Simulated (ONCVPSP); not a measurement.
Plane-wave convergence, ONCV potential for Al

```json
{
 "Element": "Al",
 "Generator": "ONCVPSP 4.0.1",
 "Type": "optimised norm-conserving Vanderbilt (ONCV)",
 "Functional": "PBE",
 "Relativity": "scalar-relativistic",
 "Frozen core": "[Ne]",
 "Valence charge": "3",
 "Reference configuration": "3s2 3p1",
 "Partial waves": "3s: rc 2.00 bohr, ncon 3, nbas 8, qcut 2.6 1/bohr, 2 projectors, debl 1.1 Ha; 3p: rc 2.85 bohr, ncon 4, nbas 7, qcut 2.6 1/bohr, 2 projectors, debl 3.6 Ha; d scattering state at 0.28 Ha: rc 2.50 bohr, ncon 4, nbas 7, qcut 4.1 1/bohr, 3 projectors, debl 3.8 Ha",
 "Local potential": "polynomial inside 1.60 bohr (lpopt 5, dvloc0 3 Ha)",
 "Core correction": "Teter function, fcfact 3.25, rcfact 1.55"
}
```

For each optimised wave give the share of its norm inside rc, the residual kinetic energy above qcut (Ha) and the cutoffs (Ha) for errors of 10, 1, 0.1 and 0.01 mHa per electron.

```csv
wave,norm inside rc,residual KE,10 mHa,1 mHa,0.1 mHa,0.01 mHa
3s,0.326,3.9e-03,2.4,9.3,46.7,85.8
s projector 2,0.241,3.1e-02,4.2,10.9,35.0,81.6
3p,0.407,1.5e-05,1.3,2.0,2.7,4.9
p projector 2,0.155,7.2e-01,6.0,7.6,13.9,25.2
d projector 1,0.357,1.7e-04,4.2,6.7,9.8,25.4
d projector 2,0.233,1.2e-01,20.3,35.3,40.1,54.6
d projector 3,0.157,1.9e+00,17.3,38.6,46.0,50.7
```

The occupied waves need 9.3 Ha and 47 Ha for 1 and 0.1 mHa. The cutoffs count occupied waves only; projector 3 of the d channel, the hardest unoccupied one, needs 39 Ha at the loose tolerance.

The ONCVPSP run behind this took 4.1 s on one thread (processor not recorded).
